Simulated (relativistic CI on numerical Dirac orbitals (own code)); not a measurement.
## Radial parameters of Th4+

Computed by Dirac-Coulomb-Breit CI, KLI orbitals optimised for each configuration, QED by a radiative potential, valence Slater integrals scaled by 0.85, P86 correlation energy added to each configuration (own radial code, finite nucleus).

Slater integrals F^k, G^k are unscaled and averaged over j, outside the closed core [Xe] 4f14 5d10; ζ comes from projecting the Hamiltonian with its Breit term on Σ l·s of the shell.

- 6s2.6p5.6d: ζ(6p) = 46253, F^2(6p,6d) = 45324, G^1(6p,6d) = 49114, G^3(6p,6d) = 31431, ζ(6d) = 2301.1 cm⁻¹; <r>(6p) = 1.801, <r^2>(6p) = 3.626, <r>(6d) = 2.438, <r^2>(6d) = 6.659 (bohr units).
- 6s2.6p5.5f: ζ(6p) = 44312, F^2(6p,5f) = 56012, G^2(6p,5f) = 42228, G^4(6p,5f) = 30594, ζ(5f) = 1171.2 cm⁻¹; <r>(6p) = 1.826, <r^2>(6p) = 3.728, <r>(5f) = 1.512, <r^2>(5f) = 2.725 (bohr units).
- 6s2.6p5.6f: ζ(6p) = 47614, F^2(6p,6f) = 15093, G^2(6p,6f) = 2846.3, G^4(6p,6f) = 2484.2, ζ(6f) = 157.95 cm⁻¹; <r>(6p) = 1.785, <r^2>(6p) = 3.562, <r>(6f) = 4.295, <r^2>(6f) = 20.6 (bohr units).

Averages of the first 10 configurations, taken without configuration mixing, which lowers the lowest level and can move excited configurations by several eV; other configurations of the list can lie among them:

```csv
Configuration,Parity,States,Average energy above the lowest level (eV)
6s2.6p6,even,1,0.0
6s2.6p5.6d,odd,60,25.0
6s2.6p5.5f,even,84,21.4
6s2.6p5.6f,even,84,42.7
6s2.6p5.7s,odd,12,28.1
6s.6p6.6d,even,20,51.1
6s2.6p5.7p,even,36,34.6
6s2.6p5.7d,odd,60,42.3
6s2.6p5.8s,odd,12,42.7
6s.6p6.6f,odd,28,69.3
```

Run time: the calculation behind this took 4.8 s (wall time) on one thread of Arm Neoverse N1. The host was shared with other jobs, which can slow a run.
